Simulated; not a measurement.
The numbers below are computed, except where a source is named.
Spin polarisation of the 6p4 shell in Rn2+. Start: [Hg] 6p(up 2, down 2); electrons of 6p are moved from spin down to spin up, other shells keep equal spins. Code: a radial shooting solver on a logarithmic mesh with Libxc functionals. Model: scalar-relativistic Kohn-Sham, LDA (Slater exchange, Perdew-Wang correlation), spin-polarised, spherical densities, finite nucleus; Fermi nuclear charge, rms radius of each element as measured or else 0.836 A^(1/3) + 0.57 fm.

moment (Bohr magnetons)	E - E(0) (eV)	e(6p up) (eV)	e(6p down) (eV)	6s down minus up (eV)	5d down minus up (eV)	5p down minus up (eV)
0	0.000	-25.213	-25.213	0.000	0.000	0.000
0.5	-0.038	-25.359	-25.058	0.276	0.078	0.041
1	-0.151	-25.496	-24.892	0.554	0.157	0.082
1.5	-0.340	-25.626	-24.714	0.834	0.235	0.122
2	-0.607	-25.748	-24.524	1.117	0.314	0.163

At moment 2 the spin-polarisation energy is -0.607 eV and the 6p exchange splitting 1.223 eV, that is 0.612 eV per Bohr magneton; E = -I m^2/4 would give I = 0.607 eV.

Run times: 5 timed runs behind this took 0.38 s of wall time each, on one thread (processor not recorded).
